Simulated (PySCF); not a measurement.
# Levels along the 5-electron series

One electron added to the closed shell [He] 2s2: EOM-EA-CCSD calculated with PySCF 2.14, two-component X2C-1e with screened spin-orbit coupling, each ion in its own even-tempered basis, nothing frozen, the virtual space cut to natural spinors and corrected at second order; no Breit or QED terms. Binding energy of 2p1/2 and energies of the other levels above it, in eV.

```
   ion  2p1/2 binding  2p3/2 − 2p1/2  NIST ionisation energy
 No⁹⁷⁺        41240.8         6901.8         41200 ± 400 (t)
 Lr⁹⁸⁺        42323.3         7262.9         42300 ± 500 (t)
 Rf⁹⁹⁺        43432.2         7642.1         43400 ± 500 (t)
Db¹⁰⁰⁺        44568.3         8040.2         44500 ± 500 (t)
Sg¹⁰¹⁺        45732.5         8458.2         45700 ± 500 (t)
Bh¹⁰²⁺        46926.5         8897.5         46900 ± 500 (t)
Hs¹⁰³⁺        48151.0         9359.0         48100 ± 500 (t)
Mt¹⁰⁴⁺        49407.7         9844.2         49400 ± 600 (t)
Ds¹⁰⁵⁺        50696.9        10353.3         50700 ± 600 (t)
```

Each ion has its own basis, which adds noise of up to about 0.1 % of the binding energies along the series.

The 2p interval goes from 6902 to 10350 eV, as Z to the power 5.37; a hydrogen-like ion gives 4, and the power is higher where the screened charge Z − σ still grows faster than Z or where Zα is large.

NIST values marked (s) are semi-empirical, (t) theoretical.
